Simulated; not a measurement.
Reaction (ligand exchange at a B–C bond): `N=CBO` + `C=CS` → `C=CSBO` + `C=N`

Computed with an electronic-structure code on PBE0-D4/def2-TZVP structures; ΔE is electronic, products minus reactants. CBS: MP2 limit from def2 TZ/QZ plus the TZ coupled-cluster correction, frozen cores. This one scheme is used for every species. Functionals use def2-TZVPP. B3LYP here is the variant with VWN-RPA as its local correlation; programs differ in this. Each species was taken in one conformer, which may not be the lowest.

`N=CBO`:

Z-matrix (Å, degrees):
```
C
B 1 1.592
N 1 1.273 2 115.3
H 1 1.097 2 122.9 3 -180.0
O 2 1.339 1 115.9 3 -0.0
H 2 1.196 1 124.6 3 180.0
H 3 1.020 1 113.2 2 -180.0
H 5 0.974 2 108.2 1 0.0
```

`C=CS`:

Cartesian coordinates in Å:
```
C 0.656 -0.918 -0.173
C 0.073 0.232 0.139
S -1.560 0.651 -0.335
H 0.152 -1.685 -0.750
H 1.671 -1.118 0.147
H 0.598 0.984 0.717
H -1.591 1.853 0.255
```

`C=CSBO`:

Z-matrix (Å, degrees):
```
C
C 1 1.327
H 1 1.084 2 118.9
H 1 1.080 2 122.9 3 -180.0
S 2 1.758 1 130.3 3 -180.0
H 2 1.086 1 120.0 3 -0.0
B 5 1.795 2 110.4 1 -0.1
O 7 1.355 5 124.6 2 0.0
H 7 1.199 5 113.4 2 -180.0
H 8 0.960 7 112.4 5 -180.0
```

`C=N`:

```xyz
5

C    -0.131    0.363    0.058
N     0.284   -0.756    0.463
H    -0.252    0.643   -0.995
H    -0.396    1.124    0.795
H     0.495   -1.374   -0.322
```

```
             level  ΔE (kcal/mol)  difference from CCSD(T)/CBS
            PBE-D4          -12.5                         -0.6
         r2SCAN-D4          -12.5                         -0.6
           PBE0-D4          -12.5                         -0.6
          B3LYP-D4          -12.3                         -0.4
           ωB97X-V          -11.6                          0.3
           ωB97M-V          -11.3                          0.6
            B2PLYP          -11.9                          0.0
               PBE          -11.9                          0.0
            r2SCAN          -12.3                         -0.4
              PBE0          -11.9                          0.0
             B3LYP          -11.4                          0.5
     HF/def2-TZVPP          -11.5                          0.4
    MP2/def2-TZVPP          -12.9                         -1.0
SCS-MP2/def2-TZVPP          -12.1                         -0.2
   CCSD/def2-TZVPP          -11.6                          0.3
CCSD(T)/def2-TZVPP          -11.9                          0.0
     HF/def2-QZVPP          -11.4                          0.5
    MP2/def2-QZVPP          -12.9                         -1.0
SCS-MP2/def2-QZVPP          -12.1                         -0.2
      HF/CBS(def2)          -11.4                          0.5
     MP2/CBS(def2)          -12.9                         -1.0
    CCSD/CBS(def2)          -11.6                          0.3
       CCSD(T)/CBS          -11.9                            0
```

Largest T1 diagnostic among the species: 0.014.

The D4 term adds −1.0 kcal/mol with B3LYP and −0.6 kcal/mol with PBE0; it sums over pairs of atoms, weighted by their polarisabilities, and B3LYP, whose exchange is more repulsive, gets the larger term.

CCSD(T)/CBS has its own doubt, a few kJ/mol and more with outer-core shells, so smaller differences from it don't rank the levels.

Wall times of runs on species here (5 to 10 atoms): PBE0-D4/def2-TZVPP single point (4 runs), 0.75 to 2.6 s each; B3LYP-D4/def2-TZVPP single point (4 runs), 0.9 to 4.1 s each; B97M-V/def2-TZVPP single point (3 runs), 1.8 to 7.5 s each; PBE0-D4/def2-TZVP relaxation (4 runs), 4.5 to 24 s each; PBE0-D4/def2-TZVP vibrational analysis (3 runs), 11 to 78 s each; CCSD(T)/def2-QZVPP single point (2 runs), 21 s to 5.6 min each. They ran on 2 to 4 threads of Arm Neoverse V1 or Intel Xeon Platinum 8488C (where recorded). Some hosts were shared, and the program was a development build.
